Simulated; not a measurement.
Values are calculated unless marked as measured or tabulated.
The plutonium ion Pu18+, configuration [Xe] 4f14 5d8 (the NIST ground configuration). Level of theory: Dirac Kohn-Sham, revPBE, spin-unpolarised, spherical densities, point nucleus; open shells are shared between the two j in proportion to 2j + 1 (a radial shooting solver on a logarithmic mesh with Libxc functionals).

Radial electron density D(r) = 4 pi r^2 rho(r):

```
   r/bohr * D(r) (the largest magnitude, 181, reaches the edge; | marks zero)
 0.001787 |               *
 0.002327 |                    *
 0.003055 |                          *
 0.003977 |                                 *
 0.005221 |                                       *
 0.006798 |                                           *
 0.008923 |                                            *
  0.01162 |                                          *
  0.01525 |                                       *
  0.01986 |                                       *
  0.02607 |                                            *
  0.03394 |                                                    *
  0.04455 |                                                      *
  0.05801 |                                               *
  0.07614 |                                            *
  0.09915 |                                                   *
   0.1301 |                                                   *
   0.1695 |                                     *
   0.2224 |                                  *
   0.2896 |                                      *
   0.3802 |                           *
    0.495 |              *
   0.6498 |          *
   0.8461 |      *
    1.111 | *
    1.446 *
    1.898 *
    2.472 *
```

D(r) has 4 maxima, at r = 0.00844, 0.0408, 0.115, 0.283 bohr, and minima at 0.0175, 0.0720, 0.202 bohr, inside which lie 2.08, 10.89, 30.17 electrons.

Timing: the run behind this took 0.22 s of wall time on one thread (processor not recorded).
